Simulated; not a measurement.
Task: Isoelectronic series with 12 electrons, each ion in its NIST ground configuration. All-electron calculation, Dirac Kohn-Sham, PBE, spin-unpolarised, spherical densities, finite nucleus; Fermi nuclear charge, rms radius of each element as measured or else 0.836 A^(1/3) + 0.57 fm. Program: a radial shooting solver on a logarithmic mesh with Libxc functionals. Total energies (hartree) and orbital eigenvalues (eV):

| ion | configuration | E (hartree) | 3s1/2 | 2p3/2 | 2p1/2 |
|---|---|---|---|---|---|
| Mg | [Ne] 3s2 | -200.27986 | -4.7054 | -46.5123 | -46.8007 |
| Ca8+ | [Ne] 3s2 | -658.16393 | -178.7046 | -497.0650 | -500.8433 |
| Ni16+ | [Ne] 3s2 | -1393.52268 | -554.1923 | -1388.677 | -1406.672 |
| Kr24+ | [Ne] 3s2 | -2413.39167 | -1132.323 | -2718.494 | -2774.184 |
| Ru32+ | [Ne] 3s2 | -3728.29479 | -1920.038 | -4488.722 | -4624.491 |
| Te40+ | [Ne] 3s2 | -5352.65157 | -2927.546 | -6703.069 | -6987.816 |
| Nd48+ | [Ne] 3s2 | -7305.7177 | -4168.767 | -9366.462 | -9905.440 |
| Er56+ | [Ne] 3s2 | -9612.9134 | -5662.262 | -12485.00 | -13433.09 |
| Os64+ | [Ne] 3s2 | -12308.2163 | -7432.855 | -16065.93 | -17646.31 |
| Po72+ | [Ne] 3s2 | -15437.2486 | -9513.904 | -20117.67 | -22649.12 |
| Fm88+ | [Ne] 3s2 | -23273.1648 | -14808.29 | -29672.78 | -35681.60 |
| Hs96+ | [Ne] 3s2 | -28199.6397 | -18178.51 | -35198.12 | -44263.87 |

Estimate the row of U80+ ([Ne] 3s2).

Result: E (hartree) -19062.1111; 3s1/2 -11950.76; 2p3/2 -24649.79; 2p1/2 -28588.65.

Cost: 13 timed runs behind this took 0.05 s of wall time each, on one thread (processor not recorded).
